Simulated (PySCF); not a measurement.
Isomers of CHBO2. Gas-phase values, no solvent. One relaxed conformer stands for each flexible species; it need not be the lowest. Strings in code marks are SMILES.

Quantity: electronic energy of isomers of CHBO2 relative to `O=BC=O`, in kJ/mol.

Level 1: ωB97X-D3(BJ)/def2-TZVP // B3LYP-D3(BJ)/def2-TZVP (PySCF)
Level 2: B3LYP/6-31G* // B3LYP-D3(BJ)/def2-TZVP (PySCF)
Level 3: PBE/6-31G* // B3LYP-D3(BJ)/def2-TZVP (PySCF)
Level 4: SVWN5/6-31G* // B3LYP-D3(BJ)/def2-TZVP (PySCF)

```tsv
species	level 2	level 3	level 4
`O=C=BO` (C–B–O–H torsion 180°)	203.5	188.2	183.4
```

Question: What does level 1 give for each?

Answer: 
- `O=C=BO` (C–B–O–H torsion 180°): 200.6
